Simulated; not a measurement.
Values are calculated unless marked as measured or tabulated.
Rn, 86 electrons, occupied as [Xe] 4f14 5d10 6s1.5 6p6 6d0.5 (fractional occupations, a model configuration).

Level of theory: non-relativistic Kohn-Sham, r2SCAN, spin-unpolarised, spherical densities, point nucleus; meta-GGA in the generalised Kohn-Sham scheme; relativity is left out, which matters for an element this heavy (a radial shooting solver on a logarithmic mesh with Libxc functionals).

Energy parts (hartree):
| part | energy |
|---|---|
| total | -21870.8920 |
| kinetic | 21866.1198 |
| electron-nucleus | -51965.2811 |
| Hartree | 8620.0116 |
| exchange-correlation | -391.7423 |

Orbitals (lengths in bohr, moments of r in powers of bohr; r(max) is where P^2 peaks):
orbital  occ.  eigenvalue (hartree)      <r^2>   r(max)
1s          2             -3210.358  0.0004136  0.01168
2s          2             -548.6641   0.006386  0.06329
2p          6             -529.1770   0.004701  0.04906
3s          2             -134.3548    0.03890   0.1718
3p          6             -124.9977    0.03565   0.1613
3d         10             -107.5548    0.02721   0.1263
4s          2             -31.87648     0.1795   0.3783
4p          6             -27.64962     0.1820   0.3761
4d         10             -19.83013     0.1855   0.3657
4f         14              -9.16713     0.1882   0.3178
5s          2              -6.17029     0.8270   0.8045
5p          6              -4.65075     0.9284   0.8375
5d         10              -2.08543      1.284   0.9295
6s        1.5              -0.75531      4.946    1.859
6p          6              -0.40449      6.828    2.109
6d        0.5              -0.01365      214.1    13.08
7s          0              -0.04716      76.39    6.375
7p          0              -0.02507      172.6    10.48

The highest occupied level is 6d at -0.371 eV. The configuration is held as typed, so some empty levels lie below it. Virial ratio -V/T = 2.00022. The electron density at the nucleus is 4.579e+05 e/bohr^3. The density falls to 0.001 e/bohr^3 at r = 4.53 bohr. Summed over all electrons, <r^2> = 182.0 bohr^2, which gives a Langevin (diamagnetic) susceptibility term of -144 x 10^-6 cm^3/mol.

Run on one thread of a shared host, so times are rough (Arm Neoverse N1): 0.23 s of CPU time, 0.23 s wall, 14 iterations on 2728 mesh points.
